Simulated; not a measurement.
A set of 12 reactions (hydrogenolysis), with CCSD(T)/CBS values in kJ/mol:

| reaction | ΔE |
| --- | --- |
| `O[SiH](Cl)[SiH2][SiH3]` + H₂ → `O[SiH]([SiH3])Cl` + SiH₄ | -10.9 |
| `O=C=[N][Sn]([Cl])([Cl])[Cl]` + H₂ → `[Cl][SnH]([Cl])[Cl]` + `N=C=O` | 18.9 |
| `C/C=N/C[SiH3]` + H₂ → `C/C=N/C` + SiH₄ | -29.3 |
| `C[Si]C(C)C` + H₂ → `CC(C)[SiH]` + CH₄ | -23.7 |
| `[SiH3][CH](Cl)[InH2]` + H₂ → `[SiH3][CH2][InH2]` + HCl | -90.8 |
| `B[Se][GeH3]` + H₂ → `[GeH3][SeH]` + BH₃ | 79.8 |
| `S[SiH](Cl)[SeH]` + H₂ → `Cl[SiH2][SeH]` + H₂S | 47.8 |
| `FCC(F)(F)C(F)(F)C(F)(F)F` + H₂ → `FCC(F)(F)C(F)(F)C(F)F` + H–F | -66.4 |
| `BB[CH2][InH2]` + H₂ → `BBC` + `[InH3]` | 19.3 |
| `CN/C=C/C(=O)C(C)C` + H₂ → `CN/C=C/C=O` + `CCC` | -36.4 |
| `CCCC(=O)OCC` + H₂ → `CCCC(=O)OC` + CH₄ | -55.2 |
| `S[SiH2][GeH2][I]` + H₂ → `[GeH3][I]` + `[SiH3]S` | 12.0 |

Program: an electronic-structure code. Geometries: PBE0-D4/def2-TZVP. ΔE: electronic, gas phase. CCSD(T)/CBS adds triple-zeta CCSD(T) − MP2 to the extrapolated MP2 energy (def2 sets, frozen cores). This one scheme is used for every species. Double bonds are as drawn, so ΔE can hold a change between cis and trans. DFT in def2-TZVPP. B3LYP here is the variant with VWN-RPA as its local correlation; programs differ in this. Elements past krypton have def2 core potentials. For Ge, I, In, Se, Sn outer-core shells are correlated without core-valence functions, which leaves a few kJ/mol of doubt a bond. Scalar relativity is left out up to krypton. One conformer a species, not always the lowest. Close contacts that the SMILES don't draw, and that count in the energies: In···Cl 2.92 Å in `[SiH3][CH](Cl)[InH2]`.

Give the mean, mean absolute and largest difference (level minus CCSD(T)/CBS, kJ/mol) for: PBE-D4, r2SCAN-D4, PBE0-D4, B3LYP-D4, ωB97M-V, B3LYP, MP2/def2-TZVPP, SCS-MP2/def2-TZVPP, CCSD/def2-TZVPP, CCSD(T)/def2-TZVPP, HF/def2-QZVPP, MP2/def2-QZVPP, SCS-MP2/def2-QZVPP, CCSD/CBS(def2). (An estimate is asked.)

The calculation gave: 
```csv
level,mean,mean absolute,largest
PBE-D4,2.7,8.3,15.2
r2SCAN-D4,1.0,6.3,23.3
PBE0-D4,-2.4,6.6,-15.9
B3LYP-D4,-4.0,5.6,-24.5
ωB97M-V,-4.1,6.6,-18.8
B3LYP,-16.0,17.1,-37.7
MP2/def2-TZVPP,2.5,3.7,8.3
SCS-MP2/def2-TZVPP,-4.6,5.8,-11.2
CCSD/def2-TZVPP,-9.4,10.0,-21.4
CCSD(T)/def2-TZVPP,-3.2,4.3,-8.7
HF/def2-QZVPP,-31.1,32.1,-77.4
MP2/def2-QZVPP,4.2,4.5,10.0
SCS-MP2/def2-QZVPP,-3.1,3.9,-9.0
CCSD/CBS(def2),-6.2,6.2,-12.7
```

The largest T1 diagnostic in the set is 0.018, for `N=C=O` (customary mark 0.02).

CCSD(T)/CBS is a level of theory with its own doubt, and the functionals carry their triple-zeta basis error, so these figures describe this set and don't rank the functionals.

Wall times of runs on species here (2 to 22 atoms): PBE-D4/def2-TZVPP single point (35 runs), 0.1 to 5.5 s each on 2 to 4 threads, plus one NVIDIA H100 GPU for 5 of the runs; r2SCAN-D4/def2-TZVPP single point (35 runs), 0.2 to 8.5 s each on 2 to 4 threads, plus one NVIDIA H100 GPU for 5 of the runs; PBE0-D4/def2-TZVP relaxation (35 runs), 0.15 s to 1.8 min each on 2 to 4 threads, plus one NVIDIA H100 GPU for 5 of the runs; PBE0-D4/def2-TZVP vibrational analysis (32 runs), 0.15 s to 4.3 min each on 2 to 4 threads, plus one NVIDIA H100 GPU for 2 of the runs. They ran on various AMD EPYC, Arm Neoverse and Intel Xeon processors (where recorded). Some hosts and some GPUs were shared, and the program was a development build.
